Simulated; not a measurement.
Reactions of CH₅ClO₂Si (`CO[SiH](O)Cl`).

Isolated molecules relaxed with PBE0-D4/def2-TZVP; ΔE leaves out vibrations. CCSD(T)/CBS is the MP2 limit (def2-TZVPP, def2-QZVPP) plus CCSD(T) − MP2 in def2-TZVPP, frozen cores. This one scheme is used for every species, atoms too. DFT in def2-TZVPP. Open shells (•) are unrestricted, without spin–orbit coupling. Spin–orbit coupling would lower the free atoms: a little for F. For Br, Se outer-core shells are correlated without core-valence functions, so the limit isn't a true one: a few kJ/mol of doubt a bond, and 10 to 20 or more in all where bonds break to atoms. Scalar relativity is left out up to krypton. Each species was taken in one conformer, which may not be the lowest.

| reaction | PBE-D4 (kcal/mol) |
| --- | --- |
| `CO[SiH](O)Cl` + F• → `CO[SiH]([O])Cl`• + H–F | -17.5 |
| `CO[SiH](O)Cl` + `F[C](F)F`• → `CO[Si](O)Cl`• + `FC(F)F` | -13.8 |
| `CO[SiH](O)Cl` + SiH₄ → `CO[SiH](O)[SiH3]` + HCl | 26.0 |
| `CO[SiH](O)Cl` + `C[SiH](O)Cl` → `O[Si@H](Cl)C[Si@H](O)Cl` + CH₃OH | 20.1 |
| `CO[SiH](O)Cl` + `O[SiH](O)O` → `O[SiH](O)O[SiH](O)Cl` + CH₃OH | -4.0 |
| `CO[SiH](O)Cl` + HBr → `O[SiH](Cl)Br` + CH₃OH | 2.4 |
| `CO[SiH](O)Cl` + CH₃OH → `CO[SiH](Cl)OC` + H₂O | 0.8 |
| `CO[SiH](O)Cl` + `C=CC(N)[SeH]` → `C=C[Si](O)(Cl)OC` + `NC[SeH]` | -6.0 |
| `CO[SiH](O)Cl` + `[CH3]`• → `CO[Si](O)Cl`• + CH₄ | -17.1 |
| `CO[SiH](O)Cl` + HCl → `O[SiH](Cl)Cl` + CH₃OH | 1.2 |

Problem. Give the CCSD(T)/CBS values in the same order. (An estimate is asked.)

Solution. The calculation gave: -10.9, -12.5, 30.0, 22.7, -4.4, 4.4, -0.1, -6.0, -10.9, 3.4 kcal/mol.

Largest T1 diagnostic: 0.015, for `CO[SiH]([O])Cl`•.

Wall times of runs on species here (2 to 14 atoms): PBE-D4/def2-TZVPP single point (24 runs), 0.2 to 23 s each on 2 to 4 threads, plus one NVIDIA H100 GPU for 4 of the runs; PBE0-D4/def2-TZVP relaxation (24 runs), 0.65 to 80 s each on 2 to 4 threads, plus one NVIDIA H100 GPU for 7 of the runs. They ran on various AMD EPYC and Arm Neoverse processors (where recorded). Some hosts and some GPUs were shared with other jobs. The program was a development build.
